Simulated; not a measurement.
Reaction (formal exchange of groups at a C–C bond): `CSC(=O)CCl` + `CN[SiH3]` → `CN[SiH2]CCl` + `CSC=O`

Program: an electronic-structure code. Geometries: PBE0-D4/def2-TZVP. ΔE: electronic, gas phase. CCSD(T)/CBS adds triple-zeta CCSD(T) − MP2 to the extrapolated MP2 energy (def2 sets, frozen cores). DFT in def2-TZVPP. B3LYP here is the variant with VWN-RPA as its local correlation; programs differ in this. One conformer a species, not always the lowest.

**Question.** Is it downhill or uphill in electronic energy at CCSD(T)/CBS, and by how much? (Best estimate.)

**Answer.** The program gave: Downhill: ΔE = -26.2 kJ/mol.

**Question.** What do these levels give: PBE-D4, r2SCAN-D4, PBE0-D4, B3LYP-D4, ωB97X-V, PBE, PBE0, MP2/def2-TZVPP, SCS-MP2/def2-TZVPP, CCSD/def2-TZVPP, HF/def2-QZVPP, MP2/def2-QZVPP? (Estimate.)

**Answer.** The calculation gave: PBE-D4 -25.9, r2SCAN-D4 -26.0, PBE0-D4 -26.1, B3LYP-D4 -26.1, ωB97X-V -24.6, PBE -25.8, PBE0 -25.8, MP2/def2-TZVPP -23.0, SCS-MP2/def2-TZVPP -22.2, CCSD/def2-TZVPP -24.8, HF/def2-QZVPP -24.6, MP2/def2-QZVPP -24.5 kJ/mol.

Largest T1 diagnostic among the species: 0.016.

Wall times of runs on species here (8 to 13 atoms): PBE-D4/def2-TZVPP single point (4 runs), 2.3 to 4.6 s each; PBE0-D4/def2-TZVP vibrational analysis (3 runs), 93 s to 3.3 min each. They ran on 2 to 4 threads of Arm Neoverse V1 or Arm Neoverse V2 (where recorded). Some hosts were shared with other jobs. The program was a development build.
